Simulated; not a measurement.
A nudged elastic band was laid between two geometries of Ge2H6O (9 atoms, charge 0, multiplicity 1).

The calculation used RKS PBE-D4/def2-SVP.

```yaml
movable_images: 5
climbing_image: yes
spring: 5.0 eV/Å²
optimiser: quadratic models (default)
start_path: through a guess of the saddle point
force_threshold: 0.05 eV/Å
iteration_limit: 60
end_points: relaxed
```

First end point:

```xyz
9
Properties=species:S:1:pos:R:3
Ge 0.434 -0.063 -0.128
Ge 1.023 0.027 2.243
H -0.256 -0.128 3.112
H 2.008 -1.111 2.624
H 1.677 1.391 2.587
H 1.646 0.235 -1.045
O -0.722 1.274 -0.527
H -1.519 1.214 0.032
H -0.188 -1.447 -0.497
```

Last end point:

```xyz
9
Properties=species:S:1:pos:R:3
Ge 0.268 0.108 -1.133
Ge 1.298 0.021 2.052
H -0.166 -0.352 2.368
H 2.274 -0.853 2.880
H 1.558 1.525 2.273
H 1.587 -0.256 0.521
O -0.700 1.385 -0.245
H -1.424 0.995 0.281
H -0.592 -1.178 -0.597
```

**Question.** Which bonds break or form, and what moves?

**Answer.** Bonds broken: Ge1–Ge2, Ge1–H6. Bonds formed: Ge2–H6. Ge2H6O becomes GeH2O + GeH4.

**Question.** What energy profile does the band end with?

**Answer.** The forces met the threshold. The highest image is number 3 of 0 to 6, 1.72 eV above the first end and 0.70 eV above the last; the last end lies 1.02 eV above the first. A vibrational analysis at the climbing image gives one clearly imaginary mode, 680i cm⁻¹: a first-order saddle point. The orbitals stay closed-shell, which can raise the energy where a bond breaks towards radicals; this wasn't checked here.

```csv
image,path coordinate (Å),energy (eV),Ge1–Ge2 (Å),Ge1–H6 (Å),Ge2–H6 (Å)
0,0.00,0.00,2.44,1.55,3.35
1,0.56,0.08,2.40,1.54,3.20
2,1.13,0.85,2.42,1.52,2.76
3,1.69,1.72,2.71,1.57,2.36
4,2.49,1.16,3.01,1.87,1.67
5,3.29,1.02,3.34,2.09,1.59
6,4.09,1.02,3.35,2.15,1.58
```

**Question.** What is the geometry of the highest image?

**Answer.** 
```xyz
9
Properties=species:S:1:pos:R:3:forces:R:3
Ge 0.381 -0.069 -0.688 0.01 -0.03 -0.01
Ge 1.004 -0.004 1.947 0.00 0.00 0.00
H -0.402 -0.002 2.632 0.00 0.00 0.00
H 1.834 -1.198 2.499 0.00 0.00 0.00
H 1.703 1.326 2.351 0.00 0.00 0.00
H 1.793 0.431 -0.235 0.01 0.01 0.00
O -0.896 1.206 -0.472 -0.03 0.03 0.00
H -1.320 1.142 0.405 0.00 -0.01 0.01
H 0.007 -1.440 -0.038 0.00 0.00 0.00
```

**Question.** What are the harmonic wavenumbers there?

**Answer.** 680i, 92, 103, 190, 241, 363, 372, 434, 598, 644, 747, 825, 840, 855, 901, 1994, 2002, 2028, 2053, 2069, 3707 cm⁻¹.

Run time: 77 s on 4 threads of AMD EPYC 7B13 (Zen 3) (shared host), peak memory 0.19 GiB.
